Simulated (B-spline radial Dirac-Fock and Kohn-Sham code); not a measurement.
Levels of muonic ²⁵⁹No

Nucleus: ²⁵⁹No, Fermi distribution (skin thickness 2.3 fm), rms radius 5.8989 fm (empirical formula).

The run's input, task.json:

```json
{"items": [{
  "Z": 102,
  "q": 0,
  "cfg": [[1, 0, 2], [2, 0, 2], [2, 1, 6], [3, 0, 2], [3, 1, 6], [3, 2, 10], [4, 0, 2], [4, 1, 6], [4, 2, 10], [4, 3, 14], [5, 0, 2], [5, 1, 6], [5, 2, 10], [5, 3, 14], [6, 0, 2], [6, 1, 6], [7, 0, 2]],
  "A": 259,
  "rrms": 5.8989,
  "do": "muonic",
  "nuclei": [[259, 259.100998, 5.8989, "empirical formula", "fermi"]]
}]}
```

Run with: `python xray2_run.py task.json out`

Model: the Dirac equation of a negative muon with reduced mass in the field of a spherical finite nucleus, with the Uehling potential to all orders; nuclear polarisation, deformation, hyperfine structure, self-energy, higher-order vacuum polarisation, relativistic recoil and electron screening are left out. Program: a radial atomic solver. For strongly deformed nuclei the low levels mix with nuclear rotations, which this model lacks.

| level | binding (keV) | point nucleus, no QED (keV) | vacuum polarisation (keV) | ⟨r⟩ (fm) |
| --- | --- | --- | --- | --- |
| 1s1/2 | 14010 | 35080 | 85.091 | 7.6 |
| 2s1/2 | 5155 | 9169 | 28.324 | 21.0 |
| 2p1/2 | 7191 | 9169 | 48.852 | 13.0 |
| 2p3/2 | 6904 | 7586 | 45.380 | 13.6 |
| 3s1/2 | 2599 | 3885 | 11.737 | 41.9 |
| 3p1/2 | 3238 | 3885 | 17.077 | 31.5 |
| 3p3/2 | 3166 | 3413 | 16.371 | 32.2 |
| 3d3/2 | 3407 | 3413 | 18.944 | 24.6 |
| 3d5/2 | 3310 | 3302 | 17.395 | 25.7 |

Task: By how much does the finite nuclear size lower the 1s binding energy?

Result: By 21160 keV, 60.30 % of the point-nucleus value (point value plus vacuum polarisation less the binding energy). The 1s orbit has ⟨r⟩ = 7.6 fm.

Values without a named source are computed, but for edge energies of neutral atoms, which are taken from tables.
